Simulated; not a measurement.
All-electron atom: Rn73+ in [Ne] 3s2 3p1. Method: scalar-relativistic Kohn-Sham, PBE, spin-unpolarised, spherical densities, point nucleus; computed with a radial shooting solver on a logarithmic mesh with Libxc functionals.

Unscreened Slater integrals over Kohn-Sham orbitals (cm^-1).

integral,value
"F0(3p,3p)",1311000
"F2(3p,3p)",651840
"F0(3p,3s)",1305800
"G1(3p,3s)",846130
"F0(3p,2p)",1733900
"F2(3p,2p)",454710
"G0(3p,2p)",183800
"G2(3p,2p)",204140
"F0(3p,2s)",1694900
"G1(3p,2s)",145690
"F0(3s,3s)",1304000
"F0(3s,2p)",1700900
"G1(3s,2p)",182630
"F0(3s,2s)",1676800
"G0(3s,2s)",148490
"F0(2p,2p)",3501700
"F2(2p,2p)",1650800
"F0(2p,2s)",3303200
"G1(2p,2s)",1911300
"F0(2s,2s)",3182400

Derived for the open shells (J is the average intra-shell exchange parameter used in DFT+U). 3p: J = F2/5 = 130400 cm^-1.

Timing: the calculation behind this needed 0.09 s of wall time on one thread (processor not recorded).
